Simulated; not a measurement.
ClO, charge +1, triplet, at a GFN2-xTB geometry (a state made from the parent by changing its charge; the spin is typed, not shown lowest). Base run: R2SCAN/aug-cc-pVDZ.

The program was given this input:
Input:
```yaml
crystal:
  periodic: [false, false, false]
  atoms:
    - {symbol: Cl, position_ang: [-0.00000000, -0.00000000, -0.46314092]}
    - {symbol: O, position_ang: [0.00000000, 0.00000000, 0.98417445]}
basis:
  gaussian:
    orbitals: aug-cc-pVDZ
hamiltonian:
  xc: r2scan
total_charge: 1
magnetization: {spin_polarized: true, initial_magnetization: 2}
```

The base run was repeated with changes; each row names its change, and settings that it needs were set with it.

```csv
change,ΔE vs base (mEh)
base,0.000
occupation = up:A1:7 B1:3 B2:2 A2:1 down:A1:7 B1:2 B2:2,558.5
symmetry_tolerance_ang = 0.01,0.000
occupation = up:A1:6 B1:3 B2:4 down:A1:7 B1:2 B2:2,740.5
occupation = up:A1:6 B1:4 B2:3 down:A1:7 B1:2 B2:2,740.5
occupation = up:A1:7 B1:4 B2:2 down:A1:7 B1:2 B2:2,542.2
occupation = up:A1:7 B1:3 B2:3 down:A1:7 B1:2 B2:2,0.000
```
